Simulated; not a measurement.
Values are calculated unless marked as measured or tabulated.
Rf XI, configuration [Rn] 5f8.

Level of theory: Dirac Kohn-Sham, PBE, spin-unpolarised, spherical densities, point nucleus; open shells fill j = l - 1/2 first (a radial shooting solver on a logarithmic mesh with Libxc functionals).

Energy parts (hartree):
part                        energy
total                  -38750.6138
kinetic                 52021.8058
electron-nucleus      -103686.1573
Hartree                 13513.0418
exchange-correlation     -599.3041

Orbitals (lengths in bohr, moments of r in powers of bohr; r(90%) holds 90 % of the orbital's charge):
| orbital | occ. | eigenvalue (hartree) | r(90%) | small-component weight |
|---|---|---|---|---|
| 1s1/2 | 2 | -5805.125 | 0.0211 | 1.72e-01 |
| 2s1/2 | 2 | -1144.262 | 0.0738 | 4.16e-02 |
| 2p1/2 | 2 | -1106.625 | 0.0632 | 4.18e-02 |
| 2p3/2 | 4 | -841.6732 | 0.0792 | 3.32e-02 |
| 3s1/2 | 2 | -304.6861 | 0.180 | 1.45e-02 |
| 3p1/2 | 2 | -287.8213 | 0.172 | 1.45e-02 |
| 3p3/2 | 4 | -224.8260 | 0.202 | 1.19e-02 |
| 3d3/2 | 4 | -199.9467 | 0.179 | 1.18e-02 |
| 3d5/2 | 6 | -188.2873 | 0.187 | 1.12e-02 |
| 4s1/2 | 2 | -87.92279 | 0.373 | 5.52e-03 |
| 4p1/2 | 2 | -80.11131 | 0.373 | 5.40e-03 |
| 4p3/2 | 4 | -62.69036 | 0.429 | 4.42e-03 |
| 4d3/2 | 4 | -50.87858 | 0.429 | 4.20e-03 |
| 4d5/2 | 6 | -47.87359 | 0.444 | 3.99e-03 |
| 4f5/2 | 6 | -32.32890 | 0.432 | 3.64e-03 |
| 4f7/2 | 8 | -31.47376 | 0.439 | 3.55e-03 |
| 5s1/2 | 2 | -25.85246 | 0.736 | 1.99e-03 |
| 5p1/2 | 2 | -22.55673 | 0.760 | 1.88e-03 |
| 5p3/2 | 4 | -17.81175 | 0.871 | 1.51e-03 |
| 5d3/2 | 4 | -13.07535 | 0.950 | 1.30e-03 |
| 5d5/2 | 6 | -12.36237 | 0.984 | 1.22e-03 |
| 6s1/2 | 2 | -8.61051 | 1.47 | 6.14e-04 |
| 6p1/2 | 2 | -7.43937 | 1.57 | 5.44e-04 |
| 5f5/2 | 6 | -6.87347 | 1.22 | 8.50e-04 |
| 5f7/2 | 2 | -6.73251 | 1.24 | 8.23e-04 |
| 6p3/2 | 4 | -6.32711 | 1.79 | 4.31e-04 |

The highest occupied level is 6p3/2 at -172.17 eV. Summed over all electrons, <r^2> = 30.12 bohr^2, which gives a Langevin (diamagnetic) susceptibility term of -23.9 x 10^-6 cm^3/mol. For comparison, the ionisation energy in NIST's Atomic Spectra Database is 193 eV (theoretical). In exact Kohn-Sham theory the highest level is minus the ionisation energy, but local and semilocal functionals leave it too shallow, through self-interaction and a potential that decays too fast; potentials with the right tail come closer. The density falls to 0.001 e/bohr^3 at r = 2.56 bohr.

Beside tabulated values, note that spin-unpolarised runs miss the spin-polarisation part of the exchange energy of open shells.

Time and hardware: the run behind this took 0.27 s (wall time) on one thread (processor not recorded).
